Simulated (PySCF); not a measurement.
A side-by-side comparison of computed properties.

First species: C2H7BO.
Structure used (PBE0-D3(BJ)/def2-SVP), in Å, numbered top down from 1:
```
atom  x, y, z in Å
B1     1.546    1.182   -0.397
C2     0.457    0.348    0.329
O3    -0.364   -0.406   -0.508
C4    -1.367   -1.096    0.165
H5     1.626    1.228   -1.600
H6     2.313    1.822    0.286
H7    -0.129    1.091    0.929
H8     0.944   -0.279    1.114
H9    -0.957   -1.815    0.904
H10   -2.053   -0.413    0.707
H11   -1.953   -1.657   -0.577
```

Second species: C7H10O2S.
InChI=1S/C7H10O2S/c1-2-4-7-5-3-6-10(7,8)9/h3,5-6H,2,4H2,1H3

Levels: wB97X-D/def2-SVPD for dipole moment, HOMO energy, LUMO energy, HOMO–LUMO gap, static isotropic polarisability and electronic spatial extent ⟨r²⟩ about the centre of nuclear charge; TDDFT wB97X-D/def2-SVPD for lowest singlet excitation; TDA wB97X-D/def2-SVPD for lowest triplet excitation (Tamm–Dancoff); ΔSCF wB97X-D/def2-SVPD for vertical ionisation energy; PBE0-D3(BJ)/def2-SVP for rotational constant A and rotational constant C. Geometries: PBE0-D3(BJ)/def2-SVP. Each structure is a single optimised conformer of the isolated species, non-relativistic unless stated. Electronic properties by PySCF.

The conformers computed, where there is a choice (atom-mapped SMILES and torsion angles):
- `[BH2:1][CH2:2][O:3][CH3:4]`: B1–C2–O3–C4 -177°
- `[CH3:1][CH2:2][CH2:3][C:4]1=[CH:5][CH:6]=[CH:7][S:8]1(=[O:9])=[O:10]`: C1–C2–C3–C4 -57°, C2–C3–C4–C5 128°

Values for the first species:

```
Dipole moment                                                     : 1.58 D
HOMO energy                                                       : -9.51 eV
LUMO energy                                                       : 0.61 eV
HOMO–LUMO gap                                                     : 10.12 eV
Lowest singlet excitation                                         : 5.72 eV
Lowest triplet excitation (Tamm–Dancoff)                          : 5.47 eV
Static isotropic polarisability                                   : 46.7 au
Vertical ionisation energy                                        : 10.01 eV
Electronic spatial extent ⟨r²⟩ about the centre of nuclear charge : 352 bohr²
Rotational constant A                                             : 31.416 GHz
Rotational constant C                                             : 3.951 GHz
```

Q: Estimate the same properties for the second species, and the change in each.

A: 
| property | first | second | second less first |
| --- | --- | --- | --- |
| dipole moment | 1.58 D | 4.71 D | +3.13 D |
| HOMO energy | -9.51 eV | -9.26 eV | +0.25 eV |
| LUMO energy | 0.61 eV | -0.61 eV | -1.22 eV |
| HOMO–LUMO gap | 10.12 eV | 8.65 eV | -1.47 eV |
| lowest singlet excitation | 5.72 eV | 4.23 eV | -1.49 eV |
| lowest triplet excitation (Tamm–Dancoff) | 5.47 eV | 2.68 eV | -2.79 eV |
| static isotropic polarisability | 46.7 au | 104.3 au | +57.6 au |
| vertical ionisation energy | 10.01 eV | 9.32 eV | -0.69 eV |
| electronic spatial extent ⟨r²⟩ about the centre of nuclear charge | 352 bohr² | 1533 bohr² | +1181 bohr² |
| rotational constant A | 31.416 GHz | 1.795 GHz | -29.621 GHz |
| rotational constant C | 3.951 GHz | 0.870 GHz | -3.081 GHz |

On the first: S1 lies 4.40 eV below the HOMO–LUMO gap; its leading configuration is HOMO→LUMO, weight 0.98. The ΔSCF ionisation energy exceeds −ε(HOMO) by 0.50 eV with wB97X-D.

On the second: The dipole equals about 15.7 × 10⁻³⁰ C·m (1 D = 3.33564 × 10⁻³⁰ C·m). The ΔSCF ionisation energy exceeds −ε(HOMO) by 0.06 eV with wB97X-D.

Wall time of the runs with 11 to 20 atoms in the input: PBE0-D3(BJ)/def2-SVP geometry optimisation (2 runs), 18 s to 2.5 min each; TDDFT wB97X-D/def2-SVPD (2 runs), 20 s to 6.3 min each. They ran on one thread (processor not recorded). This isn't a like-for-like benchmark.
